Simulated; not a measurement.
All-electron atom: neutral oganesson in [Rn] 5f14 6d10 7s2 7p6 (a chosen configuration; the ground configuration is not known).

Method: scalar-relativistic Kohn-Sham, r2SCAN, spin-unpolarised, spherical densities, finite nucleus; meta-GGA in the generalised Kohn-Sham scheme; Fermi nuclear charge, rms radius 6.14 fm (estimated from 0.836 A^(1/3) + 0.57 fm); computed with a radial shooting solver on a logarithmic mesh with Libxc functionals.

Energy parts (eV):
total: -1473888.95
kinetic: 2057049.09
electron-nucleus: -4022760.81
Hartree: 512361.13
exchange-correlation: -20538.36

Orbitals (lengths in bohr, moments of r in powers of bohr; <r^-3> diverges for s and p1/2):
| orbital | occ. | eigenvalue (eV) | <r^-3> |
|---|---|---|---|
| 1s | 2 | -222909.1 | - |
| 2s | 2 | -46723.49 | - |
| 2p | 6 | -33601.51 | 151100 |
| 3s | 2 | -12722.22 | - |
| 3p | 6 | -9242.619 | 40800 |
| 3d | 10 | -7363.507 | 3266 |
| 4s | 2 | -3758.628 | - |
| 4p | 6 | -2634.451 | 12150 |
| 4d | 10 | -1918.807 | 925.0 |
| 4f | 14 | -1286.031 | 216.3 |
| 5s | 2 | -1041.546 | - |
| 5p | 6 | -664.8172 | 3578 |
| 5d | 10 | -397.8129 | 247.0 |
| 5f | 14 | -157.0759 | 45.67 |
| 6s | 2 | -224.4161 | - |
| 6p | 6 | -114.2573 | 828.2 |
| 6d | 10 | -37.0301 | 41.24 |
| 7s | 2 | -28.5837 | - |
| 7p | 6 | -7.4015 | 95.56 |

The highest occupied level is 7p at -7.402 eV. The density falls to 0.001 e/bohr^3 at r = 4.76 bohr. The electron density at the nucleus is 7.182e+07 e/bohr^3 (large components only).

Time and hardware: the calculation behind this needed 0.18 s (wall time) on one thread (processor not recorded).
